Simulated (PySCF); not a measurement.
# Shapes and spin states of CfH₂

Computed with PySCF, PBE0, basis Cf Stuttgart RSC 1997 with ECP60, H def2-TZVP (scalar-relativistic core potentials, no spin–orbit coupling, density fitting).

Relaxations began from a few typed shapes and spin states; open shells are unrestricted. The search is not exhaustive: other isomers or separated fragments can lie lower, and high-lying points may rest on an excited occupation.

Task: Which is the lowest minimum found?
A. quintet C2v: Cf–H 2.021 Å (×2); H–Cf–H 106.8°
B. septet C2v: Cf–H 1.958 Å (×2); H–Cf–H 106.3°
C. quintet D∞h: Cf–H 2.181 Å (×2); H–Cf–H 180.0°
D. broken-symmetry Ms = 1 (⟨S²⟩ 3.97) C2v: Cf–H 2.204 Å (×2), H–H 0.896 Å; Cf–H–H 78.3° (×2), H–Cf–H 23.5°
E. broken-symmetry Ms = 1 (⟨S²⟩ 3.01) C2v: Cf–H 2.042 Å (×2); H–Cf–H 107.1°
F. quintet C2v: Cf–H 2.035 Å (×2); H–Cf–H 107.9°
G. septet C2v: Cf–H 2.198 Å (×2), H–H 0.871 Å; Cf–H–H 78.6° (×2), H–Cf–H 22.8°

Result: F. The others lie at 7.5 (quintet C2v), 71.4 (septet C2v), 76.6 (quintet D∞h, a saddle point), 92.5 (septet C2v), 134.9 (broken-symmetry Ms = 1 C2v), 138.7 (broken-symmetry Ms = 1 C2v) kJ/mol above it.

Formally Cf is in oxidation state +2, with 10 electrons left for the f, d and s shells; the Mulliken f population is 9.90 and the spin on Cf 4.04.

For the lowest minimum: the spin densities have lower symmetry than the nuclear frame. With open d or f shells other occupations or spin states may lie lower. The pruned grid is coarse for the open f shell: energies are uncertain by about 2 kJ/mol and soft modes are noisy. No spin–orbit coupling is included, which matters more the heavier the element.

The electron or spin density has lower symmetry than the nuclear frame for the quintet D∞h at 76.6 kJ/mol, broken-symmetry Ms = 1 (⟨S²⟩ 3.01) C2v at 138.7 kJ/mol.

Timing: 7 timed runs behind this (inputs of 3 atoms) needed 24 s to 2.2 min of wall time each (median 40 s), on 4 threads (processor not recorded).
